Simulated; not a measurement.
The program was given this input:
Input:
```yaml
crystal:
  periodic: [false, false, false]
  atoms:
    - {symbol: O, position_ang: [1.10385028, -0.07317263, -0.13629678]}
    - {symbol: Si, position_ang: [-0.40797618, 0.05780856, 0.04472453]}
    - {symbol: H, position_ang: [-1.06470779, 1.35524447, -0.10446649]}
    - {symbol: H, position_ang: [-0.88650509, -0.59908882, 1.32165800]}
    - {symbol: H, position_ang: [-1.16792280, -0.98009444, -0.75296067]}
basis:
  gaussian:
    orbitals: pc-2.json
hamiltonian:
  xc: r2scan
magnetization: {spin_polarized: true, initial_magnetization: 1}
```
The basis file holds pc-2 in the JSON format of the Basis Set Exchange.

Q: What does this run give for the total energy, number of basis functions, <S^2>?

A: 
| Quantity | Result |
|---|---|
| total energy | -366.432936 Ha |
| number of basis functions | 106 |
| <S^2> | 0.762 |
